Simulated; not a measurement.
`C=C(F)BS` + H₂ → `BS` + `C=CF` at 298.15 K and 1 bar (hydrogenolysis of a B–C bond).

Isolated molecules relaxed with PBE0-D4/def2-TZVP; ΔE leaves out vibrations. CBS: MP2 limit from def2 TZ/QZ plus the TZ coupled-cluster correction, frozen cores. This one scheme is used for every species. One conformer a species, not always the lowest.

```
   species  CCSD(T)/CBS energy (Eh)  H − E (kJ/mol)  S (J/(mol·K))
`C=C(F)BS`               -600.87298           169.6          320.7
        H₂                 -1.17544            35.1          130.4
      `BS`               -424.38198            90.6          245.0
    `C=CF`               -177.66469           127.2          252.2
```

H − E and S are ideal-gas, rigid-rotor, harmonic terms from PBE0-D4/def2-TZVP, for one conformer and one mirror image of each species. For small species the MP2-based limit differs from directly extrapolated CCSD(T) by up to some mEh (0.8 for H₂); such offsets cancel only in part. 1 Eh = 2625.50 kJ/mol, R = 8.31446 J/(mol·K).

Problem. By hand: ΔE, ΔH, ΔS and ΔG.

Solution. ΔE = (-424.38198) + (-177.66469) − (-600.87298) − (-1.17544) = 0.00175 Eh = 4.6 kJ/mol. Δ(H − E) = 90.6 + 127.2 − 169.6 − 35.1 = 13.1, so ΔH = 17.7 kJ/mol. ΔS = 245.0 + 252.2 − 320.7 − 130.4 = 46.1 J/(mol·K). ΔG = 17.7 − 298.15 × (46.1)/1000 = 4.0 kJ/mol.

Problem. By hand: the equilibrium constant, and the temperature at which ΔG would vanish if ΔH and ΔS stayed fixed.

Solution. log₁₀ K = −ΔG/(RT ln 10) = -0.7. ΔG = 0 at ΔH/ΔS = 384 K.

TΔS isn't small against ΔH here. The sign of ΔG lies within the doubt. A doubt of 5 kJ/mol in ΔE shifts log₁₀ K by 0.9 here. Other conformers and mirror images would add mixing entropy, several J/(mol·K) or more a flexible species. These are equilibria of isolated gas molecules and say nothing of rates. Largest T1 diagnostic: 0.015 (customary marks: 0.02 for closed shells, 0.045 for open ones).

Wall-clock times of runs on species here (2 to 9 atoms): PBE0-D4/def2-TZVP relaxation (4 runs), 0.15 to 39 s each; PBE0-D4/def2-TZVP vibrational analysis (4 runs), 0.15 s to 2.9 min each. They ran on 2 threads of AMD EPYC 7R13 or Arm Neoverse V1 (where recorded). Some hosts were shared with other jobs. The program was a development build.
